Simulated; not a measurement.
Species: the darmstadtium ion Ds0.25+. Configuration: [Rn] 5f14 7s(up 0.5, down 0.5) 6d(up 4.75, down 4) (fractional occupations, a model configuration).

All-electron calculation, scalar-relativistic Kohn-Sham, PBE, spin-polarised, spherical densities, finite nucleus; Fermi nuclear charge, rms radius 6.05 fm (estimated from 0.836 A^(1/3) + 0.57 fm). Program: a radial shooting solver on a logarithmic mesh with Libxc functionals.

Energy parts (eV):
total: -1215647.90
kinetic: 1583841.59
electron-nucleus: -3217323.95
Hartree: 435771.37
exchange-correlation: -17936.91

Orbitals (lengths in bohr, moments of r in powers of bohr; <r^-3> diverges for s and p1/2):
| orbital | occ. | eigenvalue (eV) | <1/r> | <r^-3> |
|---|---|---|---|---|
| 1s down | 1 | -182920.8 | 178.5 | - |
| 1s up | 1 | -182920.8 | 178.5 | - |
| 2s up | 1 | -36900.47 | 42.17 | - |
| 2s down | 1 | -36900.45 | 42.17 | - |
| 2p up | 3 | -28090.50 | 30.60 | 106400 |
| 2p down | 3 | -28090.48 | 30.60 | 106400 |
| 3s up | 1 | -9834.596 | 15.10 | - |
| 3s down | 1 | -9834.588 | 15.10 | - |
| 3p up | 3 | -7477.435 | 11.96 | 27770 |
| 3p down | 3 | -7477.426 | 11.96 | 27770 |
| 3d up | 5 | -5988.241 | 10.80 | 2505 |
| 3d down | 5 | -5988.225 | 10.80 | 2505 |
| 4s up | 1 | -2774.691 | 6.607 | - |
| 4s down | 1 | -2774.673 | 6.607 | - |
| 4p up | 3 | -2011.333 | 5.424 | 7994 |
| 4p down | 3 | -2011.317 | 5.424 | 7994 |
| 4d up | 5 | -1444.357 | 4.858 | 678.1 |
| 4d down | 5 | -1444.337 | 4.858 | 678.1 |
| 4f up | 7 | -909.8492 | 4.503 | 158.9 |
| 4f down | 7 | -909.8304 | 4.503 | 158.9 |
| 5s up | 1 | -702.0024 | 3.119 | - |
| 5s down | 1 | -701.9574 | 3.119 | - |
| 5p up | 3 | -449.6451 | 2.567 | 2245 |
| 5p down | 3 | -449.6064 | 2.567 | 2245 |
| 5d up | 5 | -245.3452 | 2.186 | 166.7 |
| 5d down | 5 | -245.3083 | 2.186 | 166.7 |
| 6s up | 1 | -120.5252 | 1.396 | - |
| 6s down | 1 | -120.3570 | 1.397 | - |
| 5f up | 7 | -58.1463 | 1.729 | 27.23 |
| 5f down | 7 | -58.0699 | 1.730 | 27.26 |
| 6p up | 3 | -55.2260 | 1.066 | 418.6 |
| 6p down | 3 | -54.9036 | 1.068 | 420.3 |
| 7s up | 0.5 | -10.0994 | 0.4882 | - |
| 7s down | 0.5 | -9.7936 | 0.4847 | - |
| 6d up | 4.75 | -8.1160 | 0.6822 | 15.31 |
| 6d down | 4 | -7.7177 | 0.6801 | 15.24 |

The highest occupied level is 6d down at -7.718 eV. The electron density at the nucleus is 3.363e+07 e/bohr^3 (large components only). Spin moment in Bohr magnetons: 0.75. Summed over all electrons, <r^2> = 76.61 bohr^2, which gives a Langevin (diamagnetic) susceptibility term of -60.7 x 10^-6 cm^3/mol.

The run behind this needed 0.72 s of wall time on one thread (processor not recorded).
